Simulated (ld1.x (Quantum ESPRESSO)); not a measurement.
# Lr: PAW pseudisation with LDA (PZ), scalar-relativistic reference atom.

* Element: Lr (Z = 103)
* Generator: ld1.x (Quantum ESPRESSO) 7.5
* Type: PAW
* Functional: LDA (PZ)
* Relativity: scalar-relativistic
* Frozen core: [Xe] 4f14 5d10
* Valence charge: 25
* Reference configuration: 5f14 6s2 6p6 6d0 7s2 7p1
* Partial waves: 6s (bound): rcut 1.50, rcutus 1.65 bohr; 7s (bound): rcut 1.50, rcutus 1.65 bohr; 6p (bound): rcut 2.10, rcutus 2.55 bohr; 7p (bound): rcut 2.10, rcutus 2.55 bohr; 6d (bound, empty): rcut 3.35, rcutus 3.85 bohr; 6d channel at 2.35 Ry: rcut 3.35, rcutus 3.85 bohr; 5f (bound): rcut 1.00, rcutus 1.15 bohr; 5f channel at 1.15 Ry: rcut 1.00, rcutus 1.15 bohr
* Local potential: all-electron potential smoothed inside 1.75 bohr (lloc = -1)
* Core correction: a·sin(br)/r model core, default radius (ld1.x builds one for every PAW set, though the input has nlcc=.false.)
* Augmentation charge: PSQ, inside the norm-conserving radii

All-electron outer shells of the reference configuration (LDA (PZ), scalar-relativistic, ld1.x):

```tsv
shell	level (eV)	outermost node (bohr)	outermost maximum (bohr)
5p	-321.82	0.34	0.58
5d	-160.58	0.36	0.64
6s	-73.99	0.62	1.07
6p	-32.61	0.72	1.32
5f	-14.47	0.35	0.76
7s	-6.82	1.40	2.79
6d	-3.21	0.86	2.02
7p	-1.99	1.84	4.22
```

Results:

```json
{
 "Configuration tests": "test run stopped at test 1 of 9 (negative rho)",
 "Lowest eigenvalue of the overlap operator": "-0.20 (p channel); it is negative, so in a basis up to 400 Ry S is not positive definite and the file is unfit for use",
 "Density cutoff estimated by the generator": "6283 Ry"
}
```

The ghost test of this file was not conclusive. Its overlap operator is not positive definite in a basis up to 400 Ry (lowest eigenvalue p -0.20), so the file is unfit for use: the generalised eigenproblem breaks down once the basis is large enough, and its test numbers describe a broken file.

Generation and tests took about 1.5 s on one core of a shared server CPU.
